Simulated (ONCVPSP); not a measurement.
## americium: one change to an ONCV potential, before and after

Am, optimised norm-conserving Vanderbilt (ONCV), made with ONCVPSP 4.0.1 (PBE, scalar-relativistic). Core [Xe] 4f14 5d10, reference 5f7 6s2 6p6 7s1.5 (charge +0.5). Waves: 6s+7s: rc 2.20 bohr, ncon 4, nbas 9, qcut 4.1 1/bohr, 2 projectors; 6p: rc 1.95 bohr, ncon 4, nbas 7, qcut 4.7 1/bohr, 2 projectors, debl 1.1 Ha; d scattering state at 0.05 Ha: rc 1.75 bohr, ncon 4, nbas 8, qcut 6.5 1/bohr, 2 projectors, debl 2.4 Ha; 5f: rc 1.20 bohr, ncon 4, nbas 9, qcut 8.1 1/bohr, 1 projector. Local part: polynomial inside 1.10 bohr (lpopt 5, dvloc0 1 Ha). Core correction: none.

Change: all radii scaled by about 1.05 (s 2.30, p 2.04, d 1.84, f 1.26 bohr); local potential polynomial inside 1.16 bohr (lpopt 5, dvloc0 1 Ha).

Cutoffs: the cutoffs (Ha) at which the residual kinetic energy of the hardest occupied pseudo-wave falls to 1 and 0.1 mHa per electron; they do not see the model core or the augmentation charge, which bear on the density cutoff. Errors are all-electron minus pseudo energies relative to the spin-unpolarised reference configuration.

Task: Predict the effect on cutoff, ghosts and configuration errors.

Result: The potential gets softer (232 Ha and 279 Ha → 208 Ha and 240 Ha); the bound ghosts move from d, p, s to s; the lowest positive-energy flag moves from d at 192.4 eV to p at 0.6 eV; the errors of the 4 common tests hardly move. A larger radius leaves more room for a smooth pseudo-wave, so fewer plane waves are needed.

| quantity | base | changed |
| --- | --- | --- |
| cutoff, loose | 232 Ha | 208 Ha |
| cutoff, tight | 279 Ha | 240 Ha |
| loose cutoff by channel | s 7.4 Ha, p 17 Ha, f 232 Ha | s 6.7 Ha, p 12 Ha, f 208 Ha |
| bound ghosts | s, p, d | s |
| GHOST(+) flags under 300 eV | d at 192.4 eV | p at 0.6 eV, d at 101.1 eV |
| error for 5f7 6s2 6p6 7s2, meV [ΔE -2.55 eV] | +1.8 | +1.9 |
| error for 5f7 6s2 6p6 7s1, meV [ΔE 3.84 eV] | -2.9 | -2.9 |
| error for 5f7 6s2 6p6 7s0, meV [ΔE 15.72 eV] | -8.6 | -8.5 |
| error for 5f7 6s2 6p6 7s1 7p1, meV [ΔE 0.51 eV] | -0.6 | -0.5 |

 A true bound ghost makes a file unfit for plane-wave use even where its test errors are small: the radial tests pick states by their node count and pass the ghost by.

Time and hardware: of two timed runs behind this, the shorter needed 4.6 s of wall time and the longer 4.7 s, on one thread (processor not recorded).
